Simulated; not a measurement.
`[CH3][SbH][CH3]` + `N=C=C(F)[SiH3]` → `[CH3][SbH][SiH3]` + `CC(F)=C=N` at 600 K and 1 bar (formal exchange of groups at the Sb–C bond).

Calculated with an electronic-structure code (gas phase, PBE0-D4/def2-TZVP geometries, no zero-point term in ΔE). CCSD(T)/CBS adds triple-zeta CCSD(T) − MP2 to the extrapolated MP2 energy (def2 sets, frozen cores). Elements past krypton have def2 core potentials. For Sb outer-core shells are correlated without core-valence functions, which leaves a few kJ/mol of doubt a bond. One conformer a species, not always the lowest.

```json
{"species": "`[CH3][SbH][CH3]`", "CCSD(T)/CBS energy (Eh)": "-320.32575", "H − E (kJ/mol)": "261.3", "S (J/(mol·K))": "404.3"}
{"species": "`N=C=C(F)[SiH3]`", "CCSD(T)/CBS energy (Eh)": "-521.99767", "H − E (kJ/mol)": "194.5", "S (J/(mol·K))": "412.4"}
{"species": "`[CH3][SbH][SiH3]`", "CCSD(T)/CBS energy (Eh)": "-571.34920", "H − E (kJ/mol)": "237.0", "S (J/(mol·K))": "435.8"}
{"species": "`CC(F)=C=N`", "CCSD(T)/CBS energy (Eh)": "-270.98196", "H − E (kJ/mol)": "221.4", "S (J/(mol·K))": "378.6"}
```

H − E and S are ideal-gas, rigid-rotor, harmonic terms from PBE0-D4/def2-TZVP, for one conformer and one mirror image of each species. 1 Eh = 2625.50 kJ/mol, R = 8.31446 J/(mol·K).

Problem. By hand: ΔE, ΔH, ΔS and ΔG.

Solution. ΔE = (-571.34920) + (-270.98196) − (-320.32575) − (-521.99767) = -0.00774 Eh = -20.3 kJ/mol. Δ(H − E) = 237.0 + 221.4 − 261.3 − 194.5 = 2.6, so ΔH = -17.7 kJ/mol. ΔS = 435.8 + 378.6 − 404.3 − 412.4 = -2.3 J/(mol·K). ΔG = -17.7 − 600 × (-2.3)/1000 = -16.3 kJ/mol.

Problem. By hand: the equilibrium constant, and the temperature at which ΔG would vanish if ΔH and ΔS stayed fixed.

Solution. log₁₀ K = −ΔG/(RT ln 10) = 1.4. ΔG = 0 at ΔH/ΔS = 7696 K, far beyond where these terms or the molecules hold.

The number of gas molecules stays the same, so ΔS is small and ΔH decides. A doubt of 5 kJ/mol in ΔE shifts log₁₀ K by 0.4 here. Other conformers and mirror images would add mixing entropy, several J/(mol·K) or more a flexible species. These are equilibria of isolated gas molecules and say nothing of rates. Largest T1 diagnostic: 0.015 (customary marks: 0.02 for closed shells, 0.045 for open ones).

Wall times of runs on species here (9 to 10 atoms): PBE0-D4/def2-TZVP relaxation (4 runs), 18 s to 2.6 min each; PBE0-D4/def2-TZVP vibrational analysis (4 runs), 87 s to 2.9 min each. They ran on 2 to 4 threads of Arm Neoverse V1 or Arm Neoverse V2 (where recorded). Some hosts were shared with other jobs. The program was a development build.
